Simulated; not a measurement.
A set of 12 reactions (hydrogenolysis), with CCSD(T)/CBS values in kJ/mol:

```tsv
reaction	ΔE
`C[CH2][AlH][OH]` + H₂ → `[CH3][AlH][OH]` + CH₄	-87.3
`CCC(C)(C)O` + H₂ → `CCC(C)C` + H₂O	-83.5
`[NH2][Al]([OH])[OH]` + H₂ → `[NH2][AlH][OH]` + H₂O	111.2
`CCOCC` + H₂ → `CCOC` + CH₄	-60.0
`CSC(C)S` + H₂ → `CCSC` + H₂S	-66.3
`F[SiH2]P` + H₂ → PH₃ + `F[SiH3]`	-0.2
`CB(N)S` + H₂ → `CBN` + H₂S	43.1
`C[CH2][AlH][OH]` + H₂ → `[OH][AlH2]` + `CC`	-31.8
`[CH3][Al]([CH3])[Cl]` + H₂ → `[CH3][AlH][CH3]` + HCl	162.0
`N#C[SiH2][GaH2]` + H₂ → `[SiH3][GaH2]` + `C#N`	22.0
`C[SiH](F)F` + H₂ → `C[SiH2]F` + H–F	137.9
`BN(C)CC` + H₂ → `BN(C)C` + CH₄	-66.3
```

Calculated with an electronic-structure code (gas phase, PBE0-D4/def2-TZVP geometries, no zero-point term in ΔE). CBS: MP2 limit from def2 TZ/QZ plus the TZ coupled-cluster correction, frozen cores. This one scheme is used for every species. DFT in def2-TZVPP. B3LYP here is the variant with VWN-RPA as its local correlation; programs differ in this. For Ga outer-core shells are correlated without core-valence functions, which leaves a few kJ/mol of doubt a bond. Scalar relativity is left out up to krypton. One conformer a species, not always the lowest.

Give the mean, mean absolute and largest difference (level minus CCSD(T)/CBS, kJ/mol) for: r2SCAN-D4, PBE0-D4, B3LYP-D4, ωB97X-V, ωB97M-V, PBE, B3LYP, MP2/def2-TZVPP, SCS-MP2/def2-TZVPP, CCSD(T)/def2-TZVPP, HF/def2-QZVPP, MP2/def2-QZVPP, SCS-MP2/def2-QZVPP, MP2/CBS(def2). (Estimate.)

The calculation gave: 
| level | mean | mean absolute | largest |
| --- | --- | --- | --- |
| r2SCAN-D4 | 3.3 | 4.5 | 9.0 |
| PBE0-D4 | -1.5 | 2.9 | -7.1 |
| B3LYP-D4 | -1.3 | 2.7 | -5.5 |
| ωB97X-V | -1.6 | 3.0 | 7.2 |
| ωB97M-V | -0.6 | 2.2 | 5.8 |
| PBE | -3.3 | 4.3 | -9.3 |
| B3LYP | -9.2 | 9.3 | -17.2 |
| MP2/def2-TZVPP | 3.3 | 3.4 | 6.9 |
| SCS-MP2/def2-TZVPP | -1.5 | 2.7 | -9.1 |
| CCSD(T)/def2-TZVPP | -2.0 | 2.4 | -5.5 |
| HF/def2-QZVPP | -19.0 | 19.3 | -34.9 |
| MP2/def2-QZVPP | 4.5 | 4.6 | 8.1 |
| SCS-MP2/def2-QZVPP | -0.4 | 2.3 | -6.0 |
| MP2/CBS(def2) | 5.3 | 5.5 | 10.0 |

The largest T1 diagnostic in the set is 0.014, for `C#N` (customary mark 0.02).

CCSD(T)/CBS is a level of theory with its own doubt, and the functionals carry their triple-zeta basis error, so these figures describe this set and don't rank the functionals.

Wall times of runs on species here (2 to 18 atoms): PBE0-D4/def2-TZVPP single point (32 runs), 0.05 to 21 s each on 2 to 4 threads, plus one NVIDIA H100 GPU for 2 of the runs; CCSD(T)/def2-QZVPP single point (12 runs), 0.15 s to 4.8 min each on 2 threads, plus one NVIDIA H100 GPU for one of the runs; PBE0-D4/def2-TZVP relaxation (32 runs), 0.15 s to 2.6 min each on 2 to 4 threads, plus one NVIDIA H100 GPU for 2 of the runs; PBE0-D4/def2-TZVP vibrational analysis (29 runs), 0.15 s to 17 min each on 2 to 4 threads. They ran on various AMD EPYC, Arm Neoverse and Intel Xeon processors (where recorded). Some hosts and some GPUs were shared, so the times are rough. The program was a development build.
